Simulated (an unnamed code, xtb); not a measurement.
Relative energy of two isomers of C4H5FSSi

Structure X is `FC1=C[Si@@H](S)C=C1`, a singlet and structure Y is `F[Si@@H]1C=CC=C1S`, a singlet. Both are isolated molecules in the gas phase, relaxed with PBE-D3(BJ)/def2-SVP; the shapes shown needn't be the lowest conformers.

X (Å):

```xyz
12

C    -0.2388   -1.8215    1.8128
C    -1.4685   -1.3718    1.4596
C     0.6609    0.3351    1.2302
C     0.9309   -0.9109    1.6953
F     0.0207   -3.0539    2.2786
S    -2.2931    1.9130    1.9680
Si   -1.1996    0.3930    0.8907
H    -2.3745   -1.9871    1.5262
H    -1.5448    0.6575   -0.5463
H    -1.8702    1.4771    3.1887
H     1.4327    1.1069    1.0992
H     1.9258   -1.2897    1.9852
```

Y (Å):

```xyz
12

C    -1.9847    0.3231    0.9952
C    -0.8646    0.3076    0.2160
C     0.3670   -0.3156    0.7514
C     0.2861   -0.8276    2.0183
F    -2.3075   -1.7917    3.0555
S     1.5015   -1.6273    2.9698
Si   -1.4812   -0.4411    2.6180
H    -1.5025    0.4638    3.8143
H    -2.9312    0.7765    0.6721
H    -0.8345    0.7431   -0.7986
H     1.2820   -0.3505    0.1354
H     2.5247   -1.5711    2.0633
```

Runs give these differences E(Y) − E(X): GFN2-xTB −20.5 kcal/mol; HF/STO-3G +3.8 kcal/mol (at GFN2-xTB geometries); r2SCAN-D4/def2-SVP −16.1 kcal/mol (at GFN2-xTB geometries).

Q: Estimate which is lower in electronic energy at CCSD(T)/def2-SVP + ΔMP2/def2-TZVPP, and by roughly how much.

A: The CCSD(T)/def2-SVP + ΔMP2/def2-TZVPP calculation puts structure Y lower, by 21.9 kcal/mol.

Level by level:

| level | geometry | E(Y) − E(X) (kcal/mol) | departure from the last row (kcal/mol) | job, with rough time for the two |
| --- | --- | --- | --- | --- |
| GFN2-xTB | GFN2-xTB | −20.5 | +1.4 | optimisation |
| HF/STO-3G | GFN2-xTB | +3.8 | +25.7 | single point, 0.44 s |
| r2SCAN-D4/def2-SVP | GFN2-xTB | −16.1 | +5.8 | single point, 3.2 s |
| PBE-D3(BJ)/def2-SVP | PBE-D3(BJ)/def2-SVP | −16.1 | +5.8 | optimisation, 22 s |
| HF/def2-SVP | PBE-D3(BJ)/def2-SVP | −17.1 | +4.8 | part of the CCSD(T) run |
| MP2/def2-SVP | PBE-D3(BJ)/def2-SVP | −21.3 | +0.6 | part of the CCSD(T) run |
| CCSD(T)/def2-SVP | PBE-D3(BJ)/def2-SVP | −19.5 | +2.4 | single point |
| CCSD(T)/def2-SVP + ΔMP2/def2-TZVPP | PBE-D3(BJ)/def2-SVP | −21.9 |  | single point, 46 s |

As drawn, Y has 1 F–Si, 1 C–S in place of 1 C–F, 1 S–Si.

HF/STO-3G puts the two in the other order. The largest departure from CCSD(T)/def2-SVP + ΔMP2/def2-TZVPP is that of HF/STO-3G, 25.7 kcal/mol. The last row adds to CCSD(T) the change of the MP2 difference between the two basis sets, here −2.4 kcal/mol.

With thermal terms from frequencies at re-optimised GFN2-xTB minima (ideal gas, soft modes damped towards free rotors, one conformer each, 298.15 K, 1 atm): on the last row, ΔE + ΔZPE = −21.7, ΔH = −21.8, ΔG = −21.4 kcal/mol.

The correlated steps freeze 15 core orbitals. Programs: unnamed code, xtb 6.7.1; the last row on 2 threads of Intel(R) Xeon(R) 6975P-C (Granite Rapids) on a shared host.
